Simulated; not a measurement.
Exchange energies: the exact (Fock) value of the Kohn-Sham orbitals and density-functional approximations, as 100 (|E| - |E exact|)/|E exact|, negative where the magnitude is too small. Species: Mo30+ [Ne] 3s2; Be3+ 1s1; Li [He] 2s1; Kr [Kr]; Eu [Xe] 4f7 6s2. Method: non-relativistic Kohn-Sham, LDA (Slater exchange, Perdew-Wang correlation), spin-polarised, spherical densities, point nucleus; computed with a radial shooting solver on a logarithmic mesh with Libxc functionals. Every spin shell is full or empty, so the densities are truly spherical. Functionals are evaluated on that one density, not self-consistently.

exact (hartree): Mo30+ -71.9004; Be3+ -1.23360; Li -1.75072; Kr -93.6838; Eu -230.211
LDA: Mo30+ -7.67; Be3+ -14.19; Li -13.50; Kr -5.50; Eu -4.19
B88: Mo30+ -0.02; Be3+ -0.80; Li -0.12; Kr +0.09; Eu +0.20
PBE: Mo30+ -0.58; Be3+ -2.01; Li -1.10; Kr -0.39; Eu -0.23
RPBE: Mo30+ -0.05; Be3+ -0.32; Li +0.60; Kr -0.14; Eu -0.08
OPTX: Mo30+ +0.18; Be3+ -0.55; Li +0.06; Kr +0.90; Eu +1.69
SOGGA: Mo30+ -3.44; Be3+ -6.49; Li -5.71; Kr -2.51; Eu -1.89
EV93: Mo30+ +1.01; Be3+ +3.80; Li +4.87; Kr -0.01; Eu -0.27
SCAN: Mo30+ +0.16; Be3+ +0.04; Li +0.15; Kr +0.27; Eu +0.22
r2SCAN: Mo30+ -0.17; Be3+ +0.04; Li +0.13; Kr 0.00; Eu -0.04
MS2: Mo30+ -0.09; Be3+ +0.06; Li +0.62; Kr -0.41; Eu -0.50
TASK: Mo30+ -3.16; Be3+ +0.04; Li -0.75; Kr -2.40; Eu -1.99

Run times: 5 timed runs behind this needed 0.1 to 0.39 s of wall time each (median 0.17 s), on one thread (processor not recorded).
